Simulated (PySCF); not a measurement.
Highest harmonic wavenumber (cm⁻¹) of eight silicon and germanium compounds: PBE-D3(BJ) beside PBE0-D3(BJ), computed with PySCF for isolated molecules in the bases named; differences from unrounded values. The eight are the first of their class met in an unordered collection, after screening for sound electronic states; none was chosen by its value. Each level has its own optimised geometry.

```tsv
molecule	basis	PBE0-D3(BJ)	PBE-D3(BJ)	difference
CH6GeO2Si, SMILES [CH3][GeH]1[O][SiH2][O]1	def2-SVP	3198	3113	-85
CH₅FOSi₂, SMILES O1[SiH2][Si@@H](F)C1	def2-SVP	3110	3013	-98
CH7ClOSi2, SMILES [SiH3]CO[SiH2]Cl	def2-SVP	3106	3009	-98
C₃H₁₀OSi₂, SMILES [C@@H]1([SiH3])OC[Si@@H]1C	def2-SVP	3171	3083	-88
C4H10OSi, SMILES C1C([SiH2]C)CO1	def2-SVP	3167	3080	-87
C2H3ClN2Si, SMILES Cl[SiH]1N=CC=N1	def2-SVP	3116	3008	-108
CH₅F₂NSi, SMILES F[SiH](NC)F	def2-SVP	3641	3521	-120
C5H12Si, SMILES C1C[Si@H](C)[C@H]1C	def2-SVP	3164	3076	-88
```

PBE-D3(BJ) lies below PBE0-D3(BJ) in 8 and above it in 0 of the eight; the mean signed difference is -96 and the largest -120 cm⁻¹.
